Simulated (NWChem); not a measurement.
GaH₅O₂; SMILES of its parts O.[OH][GaH2]

```xyz
8

Ga     0.5409     0.2506     0.0178
H      1.0960     0.7225    -1.3797
H      1.3026     0.0272     1.3796
O     -1.2967     0.5575     0.3049
H     -1.7099     1.1242    -0.3712
O     -0.3524    -1.6965    -0.3042
H     -1.1629    -1.1224    -0.0856
H     -0.2278    -2.2723     0.4755
```
Atoms are numbered in this order, from 1.

Level: PBE-D3(BJ)/def2-SVP (NWChem), optimised geometry, unscaled harmonic frequencies. 

```tsv
frequency (cm⁻¹)	IR intensity (km/mol)
235	20.3
275	27.6
333	115.6
404	19.3
466	49.1
477	30.0
595	66.9
623	153.4
666	73.6
717	102.0
780	106.9
990	286.9
1569	44.6
1919	61.6
1929	256.2
3026	368.7
3716	77.8
3744	37.6
```

```
Quantity                                                                           Result
-----------------------------------------------------------------------  ----------------
zero-point energy                                                           32.1 kcal/mol
thermal correction to the enthalpy at 298.15 K (with zero-point energy)     36.2 kcal/mol
heat capacity Cv                                                         20.0 cal/(mol K)
entropy at 298.15 K and 1 atm (symmetry number 1)                        73.4 cal/(mol K)
dipole moment                                                                      1.43 D
```

Rigid rotor and harmonic oscillator.
